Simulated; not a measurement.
Problem. All-electron atom: Rg0.25+ in [Rn] 5f14 6d10 7s0.75 (fractional occupations, a model configuration). Method: scalar-relativistic Kohn-Sham, PBE, spin-unpolarised, spherical densities, point nucleus; computed with a radial shooting solver on a logarithmic mesh with Libxc functionals. Some entries of the table are withheld. Estimate them.

| orbital | occ. | eigenvalue (Ry) | <r> (bohr) |
|---|---|---|---|
| 1s | 2 | -13887.79 | 0.009892 |
| 2s | 2 | -2815.252 | 0.04162 |
| 2p | 6 | -2111.364 | 0.04206 |
| 3s | 2 | (1) | 0.1088 |
| 3p | 6 | -564.0999 | (2) |
| 3d | 10 | -451.5176 | 0.1095 |
| 4s | 2 | -213.1880 | 0.2322 |
| 4p | 6 | -152.6604 | 0.2612 |
| 4d | 10 | -109.8129 | (3) |
| 4f | 14 | -69.72247 | 0.2564 |
| 5s | 2 | -54.49821 | (4) |
| 5p | 6 | -34.49111 | 0.5332 |
| 5d | 10 | -18.98168 | 0.6028 |
| 6s | 2 | -9.51723 | 0.9463 |
| 5f | 14 | -4.78460 | 0.7302 |
| 6p | 6 | -4.27465 | 1.199 |
| 7s | 0.75 | -0.76543 | 2.521 |
| 6d | 10 | -0.61750 | 1.844 |

Solution. 
(1) 3s eigenvalue (Ry): -751.6838
(2) 3p <r> (bohr): 0.1187
(3) 4d <r> (bohr): 0.2698
(4) 5s <r> (bohr): 0.4595

Time and hardware: the calculation behind this took 0.22 s of wall time on one thread (processor not recorded).
